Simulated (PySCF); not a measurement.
## Levels of Fm(97+) from EOM-EA-GCCSD

Reference: closed-shell Fm(98+), 1s2; one electron is added. Calculated with PySCF 2.14, two-component X2C-1e with screened spin-orbit coupling, an uncontracted even-tempered set (15 s from 48 bohr⁻², ratio 2.6; 13 p from 63 bohr⁻², ratio 2.6; 6 d from 64 bohr⁻², ratio 2.8; 3 f from 2700 bohr⁻², ratio 2.8); frozen nothing; the 24 highest virtual spinors dropped; of the others 56 kept and the rest restored at second order. No Breit or QED terms. Binding energies in eV.

```tsv
level	Koopmans
2s1/2	40560.2
2p1/2	40272.5
2p3/2	33835.9
```

(1) How does correlation move these levels?

For comparison, the ionisation energy of Fm(97+) is 40482.2 ± 1.1 eV (theoretical estimate listed by NIST; NIST Atomic Spectra Database, ionization energies).

Only part of the computed levels is shown.

Results:

(1) 2s1/2: second order 40560.7, EOM-CCSD 40560.7; 2p1/2: second order 40273.3, EOM-CCSD 40273.3; 2p3/2: second order 33836.3, EOM-CCSD 33836.3.
